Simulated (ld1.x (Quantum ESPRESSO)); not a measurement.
# Configuration tests for Pu (Z = 94) (TM)

Pu, norm-conserving Troullier–Martins (Kleinman–Bylander form), made with ld1.x (Quantum ESPRESSO) 7.5 (PBE, scalar-relativistic). Core [Xe] 4f14 5d10, reference 5f6 6s2 6p6 6d0 7s2 7p0. Waves: 6p (bound): rc 2.25 bohr; 6d (bound, empty): rc 2.70 bohr; 5f (bound): rc 1.25 bohr; 6s (bound): rc 1.30 bohr. Local part: the s channel. Core correction: Bessel-smoothed model core, default radius (core density twice the valence density).

Occupied shells without a wave of their own: 7s. They enter only through the test configuration that unscreens the potential, and ld1.x also counts them in the model core charge.

Energies are relative to the spin-unpolarised reference configuration 5f6 6s2 6p6 6d0 7s2 7p0; without spin polarisation the order of configurations can differ from experiment.

ld1.x takes every shell without a wave as core, so the model core holds the 7s electrons as well and exchange and correlation see them twice. This cancels in the reference configuration, but the file is broken for other ones, and its errors say nothing about a proper core correction.

```tsv
valence configuration	charge	ΔE all-electron (eV)	error AE − PS (meV)
5f6 6s2 6p6 6d0 7s1 7p0	+1	6.327	-220
5f6 6s2 6p6 6d0 7s0 7p0	+2	18.047	-733
5f5 6s2 6p6 6d0 7s0 7p0	+3	39.710	-1002
5f6 6s2 6p6 6d0.5 7s1.5 7p0	0	1.274	-39
5f6 6s2 6p6 6d1 7s0 7p0	+1	8.526	-377
5f6 6s1 6p6 6d0 7s2 7p0	+1	54.078	-86
5f5 6s2 6p6 6d1 7s1 7p0	+1	8.751	-197
```

The run behind this took 3 s of wall time on one thread (processor not recorded).
